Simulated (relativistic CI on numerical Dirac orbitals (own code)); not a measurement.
Es2+ (5f11) in a crystal field

Calculated by Dirac-Coulomb-Breit CI, separate exchange-only KLI orbitals for each configuration, QED by a radiative potential, valence Slater integrals scaled by 0.8, one configuration in a parametric crystal field (own radial code).

Field parameters in Wybourne normalisation. The field is a parameter set, without covalency.

S is read from ⟨S²⟩ = S(S + 1).

Powder χT (cm³ K mol⁻¹) by Van Vleck's formula, with temperature-independent terms:

| Field | 2 K | 5 K | 10 K | 20 K | 50 K | 100 K | 200 K | 300 K |
| --- | --- | --- | --- | --- | --- | --- | --- | --- |
| C2v, B20 = -490, B22 = 560, B40 = -810, B42 = 100, B44 = -1110, B60 = -1140, B62 = -460, B64 = 160, B66 = -420 cm⁻¹ | 8.92 | 8.97 | 9.07 | 9.25 | 9.64 | 10.1 | 10.6 | 10.9 |
| C2v, B20 = -440, B22 = -310, B40 = -1090, B42 = 40, B44 = 180, B60 = -100, B62 = -540, B64 = -690, B66 = -650 cm⁻¹ | 6.44 | 6.64 | 6.97 | 7.59 | 8.85 | 9.77 | 10.5 | 10.9 |
| C2v, B20 = 540, B22 = 60, B40 = -590, B42 = 370, B44 = -330, B60 = -50, B62 = 320, B64 = -100, B66 = 640 cm⁻¹ | 6.98 | 7.25 | 7.68 | 8.34 | 9.4 | 10.2 | 10.9 | 11.1 |
| D3d, B20 = -2030, B40 = -570, B43 = 790, B60 = -190, B63 = -560, B66 = -690 cm⁻¹ | 9.68 | 9.7 | 9.74 | 9.82 | 10.1 | 10.4 | 10.8 | 11 |
| D3h, B20 = 170, B40 = -470, B60 = -480, B66 = 160 cm⁻¹ | 5.31 | 5.95 | 7.12 | 8.74 | 10.3 | 10.9 | 11.1 | 11.2 |
| D4h, B20 = -1950, B40 = 910, B44 = 1920, B60 = 1020, B64 = 730 cm⁻¹ | 6.57 | 6.67 | 6.83 | 7.16 | 8.11 | 9.23 | 10.3 | 10.7 |

**Question.** For D3h, B20 = 170, B40 = -470, B60 = -480, B66 = 160 cm⁻¹: what effective moment follows at 300 K?

**Answer.** μ_eff = √(8χT) = 9.46 μB. The LS value g√(J(J + 1)) of the free ion's 4I°_15/2 level is 9.58 μB.
